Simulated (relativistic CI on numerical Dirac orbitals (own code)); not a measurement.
Method of calculation: Dirac-Coulomb-Breit CI, KLI orbitals optimised for each configuration, model QED (radiative potential, 1s self-energy scaled to tabulated hydrogen-like ionisation energies), unscaled Slater integrals (own radial code, finite nucleus).

Configuration list (outside the closed core [Ar] 3d10): 4s²4p⁶, 4s²4p⁵4d, 4s²4p⁵4f, 4s4p⁶4d, 4s4p⁶4f, 4s²4p⁵5s, 4p⁶4d4f, 4s²4p⁵5p, 4s²4p⁵5d, 4s4p⁶5s, 4s²4p⁵5f, 4s²4p⁵5g, 4s4p⁶5p, 4p⁶4f5s, 4s4p⁶5d, 4s²4p⁵6s, 4s4p⁶5f, 4s²4p⁵6p, 4s4p⁶5g, 4s²4p⁵6d, 4s²4p⁵6f, 4p⁶4d², 4p⁵4d³, 4p⁵4d²4f, 4p⁵4d²5s, 4p⁵4d²5p, 4p⁶4f², 4p⁵4d4f², 4p⁵4f³, 4p⁵4f²5s, 4p⁵4f²5p, 4p⁶4d5s, 4p⁵4d4f5s, 4p⁵4d5s², 4p⁵4d5s5p. Double excitations out of closed p, d and f shells are left out; levels of such configurations are missing from the list, as are those of other unlisted configurations, and high levels can miss mixing partners. These lack a partner that the ground configuration has and come out too high: 4s²4p⁵5d, 4s²4p⁵5f, 4s²4p⁵5g, 4s²4p⁵6s, 4s²4p⁵6p.

At this charge energies of transitions that change n are usually good to better than 1 %, and those within a shell (Δn = 0) to a few per cent.

Outline of the computed level scheme of Es LXIV. Lowest level of each configuration: 4s²4p⁶ ¹S0 at 0.00 eV; 4s²4p⁵4d ³P°0 at 240.49 eV; 4s²4p⁵4f ³D1 at 627.91 eV; 4s4p⁶4d ³D1 at 899.98 eV; 4s4p⁶4f ³F°2 at 1285.18 eV; 4s²4p⁵5s ³P°2 at 1477.40 eV; 4s²4p⁵5p ³P1 at 1564.17 eV; 4p⁶4d² ³F2 at 1805.76 eV; 4s²4p⁵5d ³P°0 at 1891.70 eV.

Some strong electric-dipole decays among the lowest 45 levels: 4s²4p⁵5s ¹P°1 → 4s²4p⁶ ¹S0 (2.5e+13 s⁻¹); 4s²4p⁵4d ³D°1 → 4s²4p⁶ ¹S0 (1.6e+13 s⁻¹); 4s²4p⁵5p ³D2 → 4s²4p⁵4d ³F°3 (1.4e+13 s⁻¹); 4s4p⁶4d ³D2 → 4s²4p⁵4d ³F°3 (9.5e+12 s⁻¹); 4s²4p⁵5p ³D3 → 4s²4p⁵4d ³F°4 (9.4e+12 s⁻¹); 4s4p⁶4f ³F°3 → 4s²4p⁵4f ³G4 (8.8e+12 s⁻¹); 4s4p⁶4f ³F°4 → 4s²4p⁵4f ³G5 (8.6e+12 s⁻¹); 4s4p⁶4d ³D3 → 4s²4p⁵4d ³F°4 (8.5e+12 s⁻¹).

LS names give the leading component of a level, which can be under half, so a name can repeat, a term be missing and a line seem to break the LS rules.

Timing: the calculation behind this needed 4.5 s on one thread of Arm Neoverse V1. The host was shared with other jobs.
